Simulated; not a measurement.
Am I, configuration [Rn] 5f5 7s2 7p2 (not the ground configuration).

All-electron calculation, scalar-relativistic Kohn-Sham, r2SCAN, spin-polarised, spherical densities, finite nucleus; open shells are filled with parallel spins first (spin-orbit coupling, left out, can overturn this in heavy ions); meta-GGA in the generalised Kohn-Sham scheme; Fermi nuclear charge, rms radius 5.9048 fm. Program: a radial shooting solver on a logarithmic mesh with Libxc functionals.

Energy parts (Ry):
total: -60738.7326
kinetic: 72329.0118
electron-nucleus: -154481.3743
Hartree: 22413.5102
exchange-correlation: -999.8802

Orbitals (lengths in bohr, moments of r in powers of bohr; r(90%) holds 90 % of the orbital's charge):
orbital  occ.  eigenvalue (Ry)  r(90%)
1s up       1        -9227.958  0.0242
1s down     1        -9227.957  0.0242
2s up       1        -1750.566  0.0854
2s down     1        -1750.566  0.0854
2p up       3        -1438.426  0.0840
2p down     3        -1438.425  0.0840
3s up       1        -448.5574   0.207
3s down     1        -448.4938   0.207
3p up       3        -362.2810   0.218
3p down     3        -362.2143   0.218
3d up       5        -290.7083   0.206
3d down     5        -290.6576   0.206
4s up       1        -117.8726   0.434
4s down     1        -117.8421   0.434
4p up       3        -89.62278   0.474
4p down     3        -89.60305   0.474
4d up       5        -62.27135   0.503
4d down     5        -62.24665   0.503
4f up       7        -33.81466   0.515
4f down     7        -33.76150   0.515
5s up       1        -27.48153   0.886
5s down     1        -27.29686   0.883
5p up       3        -18.66096    1.00
5p down     3        -18.40417    1.00
5d up       5         -9.55920    1.19
5d down     5         -9.24306    1.19
5f up       5         -1.22869    1.87
5f down     0         -0.91701    1.95
6s up       1         -4.80273    1.91
6s down     1         -4.54524    1.95
6p up       3         -2.54824    2.35
6p down     3         -2.37647    2.41
7s up       1         -0.58836    5.10
7s down     1         -0.49010    4.99
7p up       2         -0.24459    6.74
7p down     0         -0.11549    6.47

The highest occupied level is 7p up at -3.328 eV. The configuration is held as typed, so some empty levels lie below it. The spin density at the nucleus is -25.6 e/bohr^3 (1s -0.6, 2s -1.0, 3s -24.7, 4s 32.7, 5s -104.3, 6s 93.6, 7s -21.5). Summed over all electrons, <r^2> = 123.7 bohr^2, which gives a Langevin (diamagnetic) susceptibility term of -98 x 10^-6 cm^3/mol. The density falls to 0.001 e/bohr^3 at r = 5.78 bohr.

Time and hardware: the calculation behind this took 0.57 s (wall time) on one thread (processor not recorded).
